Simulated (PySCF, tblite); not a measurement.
Isomers of C4H11NO3Si. All values are computed: GFN2-xTB (tblite) harmonic vibrations without scaling, gas phase. The method is semi-empirical: single wavenumbers can be off by several per cent or more. Modes of hydrogen on silicon can be 10 to 20 % off. One conformer each.

Electronic energies: PBE0/pcSseg-1 single points on the GFN2-xTB geometries (PySCF, gas phase).

| SMILES | electronic energy, lowest = 0 (kJ/mol) |
| --- | --- |
| CN(C)[Si@H](O)CC(=O)O | 58.1 |
| CN[Si@@H](O)O[C@H](C)C=O | 52.5 |
| C[C@@H](OC=O)O[Si@H](C)N | 57.0 |
| CO[Si@@H](N)O[C@H](C)C=O | 101.1 |
| CO[C@@H]1CO[Si@@](C)(N)O1 | 0.0 |
| CO[SiH](OC)N(C)C=O | 50.5 |

Problem. How do GFN2-xTB zero-point energies change the relative energies?

Solution. 
```csv
SMILES,ZPE (kJ/mol),of it from modes above 1550 cm⁻¹,electronic (kJ/mol),"with ZPE, lowest = 0 (kJ/mol)",lowest mode (cm⁻¹),rings
CO[C@@H]1CO[Si@@](C)(N)O1,412.9,202.3,0.0,0.0,40,1
CO[SiH](OC)N(C)C=O,405.7,201.9,50.5,43.3,34,0
CN[Si@@H](O)O[C@H](C)C=O,401.9,207.9,52.5,41.5,19,0
C[C@@H](OC=O)O[Si@H](C)N,403.1,208.9,57.0,47.3,37,0
CN(C)[Si@H](O)CC(=O)O,406.1,208.1,58.1,51.3,47,0
CO[Si@@H](N)O[C@H](C)C=O,402.5,207.6,101.1,90.7,30,0
```

The zero-point energies span 11.0 kJ/mol, from `CN[Si@@H](O)O[C@H](C)C=O` to `CO[C@@H]1CO[Si@@](C)(N)O1`. The lowest isomer stays, but the order above it changes.

Problem. And how do the electronic energies of GFN2-xTB itself compare?

Solution. `CO[C@@H]1CO[Si@@](C)(N)O1` 56.1; `CO[SiH](OC)N(C)C=O` 0.0; `CN[Si@@H](O)O[C@H](C)C=O` 83.3; `C[C@@H](OC=O)O[Si@H](C)N` 140.4; `CN(C)[Si@H](O)CC(=O)O` 97.7; `CO[Si@@H](N)O[C@H](C)C=O` 102.2 kJ/mol, lowest = 0. Against the energies above, taken from the same isomer `CO[C@@H]1CO[Si@@](C)(N)O1`, the largest difference is 106.6 kJ/mol.

Problem. What do entropy and thermal enthalpy add at 298.15 K and 1 bar (rigid rotor, harmonic oscillator, one conformer each)?

Solution. 
```
                   SMILES  point group  symmetry number  S (J/(mol K))  H − H(0) (kJ/mol)  ZPE + H − H(0) − TS (kJ/mol)
CO[C@@H]1CO[Si@@](C)(N)O1           C1                1          452.5              33.93                         311.9
       CO[SiH](OC)N(C)C=O           C1                1          475.9              36.36                         300.1
 C[C@@H](OC=O)O[Si@H](C)N           C1                1          459.4              35.01                         301.2
    CN(C)[Si@H](O)CC(=O)O           C1                1          451.5              33.81                         305.3
 CO[Si@@H](N)O[C@H](C)C=O           C1                1          479.6              36.57                         296.1
```

Not tabulated: `CN[Si@@H](O)O[C@H](C)C=O` (lowest mode only 19 cm⁻¹).

Wall time of the runs with 20 atoms in the input: PBE0/pcSseg-1 NMR shielding in PySCF (6 runs), 46 to 83 s each. They ran on one thread of Arm Neoverse N1 or Arm Neoverse V1. Each time covers all that its run computed. The hosts were shared with other jobs.
